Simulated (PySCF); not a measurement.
Compound: C₄H₁₁NSi.
Atom-mapped SMILES: `[H]/[N:6]=[CH:5]\[SiH2:4][CH:2]([CH3:1])[CH3:3]` (hydrogens: H7, H8, H9 on C1; H10 on C2; H11, H12, H13 on C3; H14, H15 on Si4; H16 on C5; H17 on N6)

All values: PBE0/pcSseg-1 and CAM-B3LYP/def2-SVPD (PySCF, non-relativistic), on one gas-phase PBE0-D3(BJ)/def2-SVP geometry that isn't relaxed in the solvent. The solvent is an IEF-PCM continuum (van der Waals radii × 1.2). The model holds no explicit solvent molecules, cavitation or dispersion.

Gas phase at PBE0/pcSseg-1: HOMO -7.08 eV, LUMO -0.83 eV, dipole 2.37 D.

What does the continuum do to the energy, the frontier levels and the dipole at PBE0/pcSseg-1 in chloroform and tetrahydrofuran?

| solvent | ε | E(solvent) − E(gas) (kcal/mol) | polarisation term (kcal/mol) | distortion of the solute (kcal/mol) | HOMO (eV) | LUMO (eV) | dipole (D) |
| --- | --- | --- | --- | --- | --- | --- | --- |
| chloroform | 4.711 | -3.38 | -3.74 | 0.36 | -7.13 | -0.82 | 2.81 |
| tetrahydrofuran | 7.426 | -3.89 | -4.38 | 0.49 | -7.15 | -0.82 | 2.87 |

The polarisation term is half the interaction of the solute with the surface charges that it induces; the rest is the cost of distorting the solute's density. The sum is the electrostatic part of solvation alone. From chloroform to tetrahydrofuran the lowering changes by a factor 1.15, Onsager's factor (ε − 1)/(2ε + 1) by 1.14 and ε itself by 1.6.

Which radius a makes the point-dipole formula ΔE = −[(ε − 1)/(2ε + 1)]·μ²/a³ give the value in tetrahydrofuran, with the gas-phase dipole?

μ = 0.934 au and |ΔE| = 0.00620 Eh give a = 2.04 Å; the farthest nucleus lies 3.28 Å from the centroid of the nuclei, so such a sphere wouldn't even hold the nuclei. The formula assumes a rigid point dipole at the centre of a sphere.

Which ESP-fitted charges (PBE0/pcSseg-1) respond most in chloroform (means over atoms taken as equivalent)?

| atoms | environment | gas (e) | solvent (e) | change |
| --- | --- | --- | --- | --- |
| N6 | C=N nitrogen | -0.670 | -0.750 | -0.080 |
| C5 | C=N carbon | +0.254 | +0.288 | +0.034 |
| H17 | N–H hydrogen | +0.345 | +0.375 | +0.030 |
| C2 | sp3 carbon bound to silicon | +0.311 | +0.339 | +0.028 |
| C1/C3 | methyl carbon | -0.474 | -0.494 | -0.020 |
| Si4 | SiH2 silicon | +0.158 | +0.163 | +0.005 |
| H7 (×6) | methyl hydrogen | +0.118 | +0.122 | +0.004 |
| H16 | hydrogen on a C=N carbon | +0.033 | +0.037 | +0.004 |

Gas phase at CAM-B3LYP/def2-SVPD: HOMO -8.55 eV, LUMO 0.24 eV, dipole 2.50 D.

What does the continuum do to the energy, the frontier levels and the dipole at CAM-B3LYP/def2-SVPD in chloroform?

| solvent | ε | E(solvent) − E(gas) (kcal/mol) | polarisation term (kcal/mol) | distortion of the solute (kcal/mol) | HOMO (eV) | LUMO (eV) | dipole (D) |
| --- | --- | --- | --- | --- | --- | --- | --- |
| chloroform | 4.711 | -3.47 | -3.95 | 0.48 | -8.60 | 0.27 | 3.02 |

How does the static polarisability (CAM-B3LYP/def2-SVPD, frozen core, with the continuum's full static response) change?

```tsv
medium	isotropic (au)	principal values (au)	⟨r²⟩ of the electrons (bohr²)
gas	84.3	74.9, 79.2, 98.7	968.8
chloroform	104.6	95.0, 98.1, 120.7	969.9
```

The isotropic value in chloroform is 1.24 times the gas-phase one; no cavity-field correction is applied. ⟨r²⟩ is taken about the centre of nuclear charge.

The values belong to the conformer `[H]/[N:6]=[CH:5]\[SiH2:4][CH:2]([CH3:1])[CH3:3]`: C1–C2–Si4–C5 -58°, C2–Si4–C5–N6 113°.

Wall-clock times with 17 atoms in the input: PBE0/pcSseg-1 NMR shielding (3 runs), 36 to 51 s each; TDDFT CAM-B3LYP/def2-SVPD (2 runs), 53 s to 4.5 min each. They ran on one thread of Intel Xeon at 2.7 GHz. This isn't a like-for-like benchmark. The hosts were shared, so the times are rough.
